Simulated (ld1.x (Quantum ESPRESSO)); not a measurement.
# PBE TM dataset for Br (Z = 35), scalar-relativistic all-electron reference.

* Element: bromine (Br)
* Generator: ld1.x (Quantum ESPRESSO) 7.5
* Type: norm-conserving Troullier–Martins (Kleinman–Bylander form)
* Functional: PBE
* Relativity: scalar-relativistic
* Frozen core: [Ar] 3d10
* Valence charge: 7
* Reference configuration: 4s2 4p5
* Partial waves: 4s (bound): rc 1.40 bohr; 4p (bound): rc 1.55 bohr; 4d channel at -0.05 Ry: rc 1.25 bohr
* Local potential: all-electron potential smoothed inside 0.95 bohr (lloc = -1)
* Core correction: Bessel-smoothed model core inside 0.90 bohr

All-electron outer shells of the reference configuration (PBE, scalar-relativistic, ld1.x):

```csv
shell,level (eV),outermost node (bohr),outermost maximum (bohr)
3p,-173.49,0.21,0.48
3d,-66.72,–,0.43
4s,-20.13,0.67,1.41
4p,-7.86,0.70,1.66
```

Calculated quality:

```json
{
  "Cutoffs needed": "45 Ry and 70 Ry (the cutoffs (Ry, on a coarse ladder) from which the occupation-weighted sum of valence levels, in a spherical-Bessel basis at the reference potential, stays within 10 and 1 mRy of its value at 400 Ry)",
  "Ghost test": "ghost states, extra bound levels that the all-electron valence spectrum of the same l lacks: d at -472.6 eV, s at -129.2 eV; a true bound ghost makes a file unfit for plane-wave use (spherical-Bessel basis up to 400 Ry, 20 bohr box)",
  "Largest excitation error": "+19 meV (all-electron minus pseudo) for 4s2 4p2, out of 7 test configurations"
}
```

Generation and tests took about 3.6 s on one core of a shared server CPU.
